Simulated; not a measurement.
`OC1([SiH3])CC1` + `O[Si](O)(F)O[SiH3]` → `O[Si](F)(O[SiH3])O[SiH3]` + `OC1CC1`  (ligand exchange at the Si–C bond)

Isolated molecules relaxed with PBE0-D4/def2-TZVP; ΔE leaves out vibrations. CCSD(T)/CBS adds triple-zeta CCSD(T) − MP2 to the extrapolated MP2 energy (def2 sets, frozen cores). Functionals use def2-TZVPP. B3LYP here is the variant with VWN-RPA as its local correlation; programs differ in this. One conformer a species, not always the lowest.

Is it downhill or uphill in electronic energy at CCSD(T)/CBS, and by how much? (An estimate is asked.)

Computed: Downhill: ΔE = -1.15 eV.

What do these levels give: PBE0-D4, B3LYP-D4, B2PLYP, B3LYP, HF/def2-TZVPP, MP2/def2-TZVPP, SCS-MP2/def2-TZVPP, CCSD/def2-TZVPP, CCSD(T)/def2-TZVPP, MP2/def2-QZVPP, SCS-MP2/def2-QZVPP, HF/CBS(def2)? (Estimate.)

The calculation gave: PBE0-D4 -1.08, B3LYP-D4 -1.19, B2PLYP -1.20, B3LYP -1.21, HF/def2-TZVPP -1.46, MP2/def2-TZVPP -1.15, SCS-MP2/def2-TZVPP -1.21, CCSD/def2-TZVPP -1.20, CCSD(T)/def2-TZVPP -1.15, MP2/def2-QZVPP -1.15, SCS-MP2/def2-QZVPP -1.21, HF/CBS(def2) -1.49 eV.

Largest T1 diagnostic among the species: 0.011.

From PBE to PBE0 (25 % exact exchange), in def2-TZVPP and without D4, ΔE moves by −0.08 eV. In def2-TZVPP, CCSD(T) changes the Hartree–Fock value by +0.31 eV (the triples alone add +0.05 eV) and MP2 changes it by +0.31 eV.

Wall times of runs on species here (10 to 14 atoms): PBE0-D4/def2-TZVPP single point (4 runs), 1.1 to 4.7 s each on 2 to 4 threads, plus one NVIDIA H100 GPU for one of the runs; PBE0-D4/def2-TZVP vibrational analysis (2 runs), 50 s to 3.5 min each on 4 threads. They ran on various AMD EPYC, Arm Neoverse and Intel Xeon processors. The hosts and some GPUs were shared, so the times are rough. The program was a development build.
